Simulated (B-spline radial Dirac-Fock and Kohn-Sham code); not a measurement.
The computed values come from an atomic code on a B-spline grid: Dirac-Fock ΔSCF + Breit + QED. Free neutral atoms.

Question: Order these X-ray lines by photon energy, lowest first.
A. Dy Lβ4
B. Sb Lα1
C. Ce Lγ5
D. Pm Lβ1
E. Dy Lβ15
F. Cf Mγ

Answer: B (3605.5 eV), F (4189.9 eV), C (5865.0 eV), D (5960.9 eV), A (7207.5 eV), E (7622.1 eV).
